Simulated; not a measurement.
Reactions of CH5NSi (`N=C[SiH3]`).

Gas-phase electronic energies from the program, PBE0-D4/def2-TZVP geometries. CCSD(T)/CBS is the MP2 limit (def2-TZVPP, def2-QZVPP) plus CCSD(T) − MP2 in def2-TZVPP, frozen cores. This one scheme is used for every species, atoms too. Open shells (•) are unrestricted, without spin–orbit coupling. Spin–orbit coupling would lower the free atoms: a little for C, Si. Elements past krypton have def2 core potentials. For Ge, Sb, Se, Te outer-core shells are correlated without core-valence functions, so the limit isn't a true one: a few kJ/mol of doubt a bond, and 10 to 20 or more in all where bonds break to atoms. Scalar relativity is left out up to krypton. One conformer a species, not always the lowest.

```
                                                         reaction  CCSD/CBS(def2) (kJ/mol)  HF/CBS(def2) (kJ/mol)
                      `N=C[SiH3]` + `CNC=O` → `CN(C=N)C=O` + SiH₄                      -13                    -13
          `N=C[SiH3]` + `C[SiH](N)S` → `C[SiH](S)N[SiH3]` + `C=N`                      -72                    -76
`N=C[SiH3]` + `O[SiH](F)[SiH3]` → `F[SiH]([SiH3])O[SiH3]` + `C=N`                     -120                   -138
             `N=C[SiH3]` + `[SiH3][TeH]` → `N=C[Te][SiH3]` + SiH₄                       10                     27
      `N=C[SiH3]` + `CO[SiH](O)Cl` → `CO[SiH](Cl)O[SiH3]` + `C=N`                     -122                   -140
        `N=C[SiH3]` + `[CH3][SbH2]` → `[SiH3][CH2][SbH2]` + `C=N`                      -20                    -13
         `N=C[SiH3]` + `[GeH3][SeH]` → `[SiH3][Se][GeH3]` + `C=N`                      -82                    -77
                `N=C[SiH3]` + `COB(O)S` → `COB(S)O[SiH3]` + `C=N`                     -103                   -119
                                   `N=C[SiH3]` → `C=N` + `[SiH2]`                      217                    204
                               `N=C[SiH3]` → C• + 5 H• + N• + Si•                     2663                   1922
```

Question: Give the CCSD(T)/CBS values in the same order. (An estimate is asked.)

Answer: The calculation gave: -17, -72, -117, 3, -119, -21, -83, -101, 222, 2703 kJ/mol.

Largest T1 diagnostic: 0.015, for `CN(C=N)C=O`.

Wall times of runs on species here (3 to 14 atoms): PBE0-D4/def2-TZVPP single point (20 runs), 0.25 to 11 s each on 2 to 4 threads, plus one NVIDIA H100 GPU for 3 of the runs; CCSD(T)/def2-QZVPP single point (4 runs), 2.1 to 25 s each on 2 threads, plus one NVIDIA H100 GPU for one of the runs; CCSD(T)/def2-TZVPP single point (20 runs), 0.35 s to 4.6 min each on 2 to 4 threads, plus one NVIDIA H100 GPU for 5 of the runs; PBE0-D4/def2-TZVP vibrational analysis (12 runs), 0.9 s to 5 min each on 2 to 4 threads. They ran on various AMD EPYC, Arm Neoverse and Intel Xeon processors (where recorded). Some hosts and some GPUs were shared, and the program was a development build.
